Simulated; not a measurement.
Reaction (redistribution): `C[O][Cd][F]` + `O[SiH](F)[SiH2]Br` → `[F][Cd][Br]` + `CO[SiH2][SiH](O)F`

Computed with an electronic-structure code on PBE0-D4/def2-TZVP structures; ΔE is electronic, products minus reactants. CCSD(T)/CBS adds triple-zeta CCSD(T) − MP2 to the extrapolated MP2 energy (def2 sets, frozen cores). DFT in def2-TZVPP. Elements past krypton have def2 core potentials. For Br, Cd outer-core shells are correlated without core-valence functions, which leaves a few kJ/mol of doubt a bond. Scalar relativity is left out up to krypton. One conformer a species, not always the lowest.

CCSD(T)/CBS gives -135.7 kJ/mol.

(1) Another level gave -136.1 kJ/mol. Which?
A. ωB97X-V/def2-TZVPP
B. PBE0-D4/def2-TZVPP
C. HF/def2-TZVPP
D. r2SCAN/def2-TZVPP

Largest T1 diagnostic among the species: 0.018.

## Answers

(1) A. ωB97X-V -136.1, r2SCAN -124.9, PBE0-D4 -129.8, HF/def2-TZVPP -177.3 kJ/mol.

The D4 term adds +3.5 kJ/mol with B3LYP and +1.7 kJ/mol with PBE0; it sums over pairs of atoms, weighted by their polarisabilities, and B3LYP, whose exchange is more repulsive, gets the larger term. In def2-TZVPP, CCSD(T) changes the Hartree–Fock value by +45.1 kJ/mol (the triples alone add +7.0 kJ/mol) and MP2 changes it by +47.3 kJ/mol.

B3LYP here is the variant with VWN-RPA as its local correlation; programs differ in this.

CCSD(T)/CBS has its own doubt, a few kJ/mol and more with outer-core shells, so smaller differences from it don't rank the levels.

Wall times of runs on species here (3 to 13 atoms): PBE0-D4/def2-TZVPP single point (4 runs), 0.9 to 7 s each on 2 to 4 threads, plus one NVIDIA H100 GPU for one of the runs; PBE0-D4/def2-TZVP vibrational analysis (3 runs), 14 s to 3 min each on 4 threads. They ran on AMD EPYC 7R13 or Arm Neoverse V2 (where recorded). Some hosts and some GPUs were shared with other jobs. The program was a development build.
